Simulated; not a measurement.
Reactions of CH₇N₂Sc, SMILES `[CH3][Sc]([NH2])[NH2]`.

Program: an electronic-structure code. Geometries: PBE0-D4/def2-TZVP. ΔE: electronic, gas phase. CCSD(T)/CBS is the MP2 limit (def2-TZVPP, def2-QZVPP) plus CCSD(T) − MP2 in def2-TZVPP, frozen cores. This one scheme is used for every species. For Ga, Sc outer-core shells are correlated without core-valence functions, which leaves a few kJ/mol of doubt a bond. Scalar relativity is left out up to krypton. Each species was taken in one conformer, which may not be the lowest.

Task: Order these by ΔE at CCSD(T)/CBS, lowest first. (An estimate is asked.)
A. `[CH3][Sc]([NH2])[NH2]` + CH₄ → `[CH3][Sc]([CH3])[NH2]` + NH₃
B. `[CH3][Sc]([NH2])[NH2]` + H–F → `[NH2][Sc]([NH2])[F]` + CH₄
C. `[CH3][Sc]([NH2])[NH2]` + NH₃ → `[NH2][Sc]([NH2])[NH2]` + CH₄
D. `[CH3][Sc]([NH2])[NH2]` + `[SiH3][O][Ga]([Cl])[Cl]` → `[CH3][Sc]([NH2])[O][SiH3]` + `[NH2][Ga]([Cl])[Cl]`
E. `[CH3][Sc]([NH2])[NH2]` + H₂O → `[NH2][Sc]([NH2])[OH]` + CH₄
F. `[CH3][Sc]([NH2])[NH2]` + silanol → `[CH3][Sc]([NH2])[O][SiH3]` + NH₃
G. `[CH3][Sc]([NH2])[NH2]` + `CCCC(=O)O` → `[NH2][Sc]([NH2])[OH]` + `CCCC(C)=O`
H. `[CH3][Sc]([NH2])[NH2]` + `CBN(C)C` → `C[N](C)[Sc]([NH2])[NH2]` + `CBC`

Result: B (-251.0 kJ/mol), E (-198.5 kJ/mol), G (-150.8 kJ/mol), C (-121.4 kJ/mol), F (-107.9 kJ/mol), D (-85.5 kJ/mol), H (+26.7 kJ/mol), A (+125.9 kJ/mol).

Largest T1 diagnostic: 0.015, for `[NH2][Sc]([NH2])[F]`.

Wall-clock times of runs on species here (2 to 16 atoms): PBE0-D4/def2-TZVPP single point (18 runs), 0.15 to 7.5 s each on 2 to 4 threads, plus one NVIDIA H100 GPU for 4 of the runs; PBE0-D4/def2-TZVP vibrational analysis (16 runs), 0.8 s to 4.5 min each on 2 to 4 threads, plus one NVIDIA H100 GPU for 3 of the runs. They ran on various AMD EPYC and Arm Neoverse processors (where recorded). Some hosts and some GPUs were shared, and the program was a development build.
